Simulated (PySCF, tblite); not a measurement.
Species: C₃H₁₁ClGeSi.
Numbering: `[CH3:1][CH2:2][Ge@@H:3]([Cl:4])[CH2:5][SiH3:6]` (hydrogens: H7, H8, H9 on C1; H10, H11 on C2; H12 on Ge3; H13, H14 on C5; H15, H16, H17 on Si6)

Jobs on this species (17 atoms, 92 electrons) with PySCF (density fitting) and tblite. Hardware of each: one thread of an Arm Neoverse V1, no GPU, shared host. Other jobs ran on the host; a repeat could differ by tens of per cent or more.

```tsv
level and settings	work	basis functions	SCF cycles	wall time
PBE0/pcSseg-1	shieldings, charges and field gradients, density and orbital grids written	195	?	?
GFN2-xTB	L-BFGS relaxation	–	–	–
GFN2-xTB	Hessian by finite differences	–	–	–
```

Q: Fill in the missing figures.

A: 
- PBE0/pcSseg-1; shieldings, charges and field gradients, density and orbital grids written: 49 s, 11 SCF cycles

***

C8H9OSe (charge -1).
SMILES: `COCc1cccc([Se-])c1`

Jobs on this species (19 atoms, 100 electrons) with PySCF (density fitting) and tblite. Hardware of each: one thread, Arm Neoverse V2 (aarch64) (shared host). Times come from a shared host and carry two figures at best.

| level and settings | work | basis functions | SCF cycles | wall time |
| --- | --- | --- | --- | --- |
| PBE0/pcSseg-1 | shieldings, ring-centre shieldings, charges and field gradients, density and orbital grids written | 239 | ? | ? |
| GFN2-xTB | L-BFGS relaxation | – | – | – |
| GFN2-xTB | Hessian by finite differences | – | – | – |

Task: Fill in the missing figures.

Result: 
- PBE0/pcSseg-1; shieldings, ring-centre shieldings, charges and field gradients, density and orbital grids written: 69 s, 13 SCF cycles
